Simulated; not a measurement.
`C=[CH][AlH][NH2]` and `C=[CH][AlH][Cl]` differ in one atom or group.

PBE0-D4/def2-TZVP geometries, multiplicity 1. Each molecule was computed in one conformer, which needn't be the lowest.

| property | `C=[CH][AlH][NH2]` |
| --- | --- |
| size of the dipole moment (B3LYP/def2-TZVPP) / D | 1.11 |
| HOMO–LUMO gap (B3LYP/def2-TZVPP) / eV | 5.88 |
| HOMO energy (PBE/def2-TZVPP) / eV | -6.00 |
| LUMO energy (B3LYP/def2-TZVPP) / eV | -1.20 |
| ideal-gas entropy at 298 K and 1 bar (rigid rotor, harmonic PBE0-D4/def2-TZVP) / J/(mol·K) | 337 |
| HOMO–LUMO gap (ωB97M-V/def2-TZVPP) / eV | 10.52 |

Question: What does the change do to each property? (Best estimate.)

Answer: The calculation gave: 
```
                                                                                  property  `C=[CH][AlH][Cl]`  shift
                                          size of the dipole moment (B3LYP/def2-TZVPP) / D               1.80   0.69
                                                     HOMO–LUMO gap (B3LYP/def2-TZVPP) / eV               6.15   0.27
                                                         HOMO energy (PBE/def2-TZVPP) / eV              -6.98  -0.98
                                                       LUMO energy (B3LYP/def2-TZVPP) / eV              -1.89  -0.69
ideal-gas entropy at 298 K and 1 bar (rigid rotor, harmonic PBE0-D4/def2-TZVP) / J/(mol·K)                322    -15
                                                   HOMO–LUMO gap (ωB97M-V/def2-TZVPP) / eV              10.59   0.07
```

With PBE0 the HOMO falls by 0.96 eV and the LUMO falls by 0.69 eV, so the gap widens by about 0.27 eV. PBE moves the HOMO by -0.98 eV and ωB97M-V by -0.80 eV. The zero-point energy changes by -62.6 kJ/mol with -6 modes. Dipoles are sizes alone; their direction can turn. Modes under 60 cm⁻¹, often nearly free rotors, make the harmonic entropy too high.

B3LYP here is the variant with VWN-RPA as its local correlation; programs differ in this.

Positive LUMOs are unbound, so they and the gaps depend on the basis.

Wall times of runs on species here (8 to 10 atoms): PBE0-D4/def2-TZVPP single point (2 runs), 3.3 to 3.5 s each; B97M-V/def2-TZVPP single point (2 runs), 9.5 to 11 s each; wB97M-V/def2-TZVPP single point (2 runs), 12 to 14 s each; PBE0-D4/def2-TZVP relaxation (2 runs), 25 to 83 s each; PBE0-D4/def2-TZVP vibrational analysis (2 runs), 2.1 to 2.6 min each. They ran on 2 threads of Arm Neoverse V1 (where recorded). Some hosts were shared with other jobs. The program was a development build.
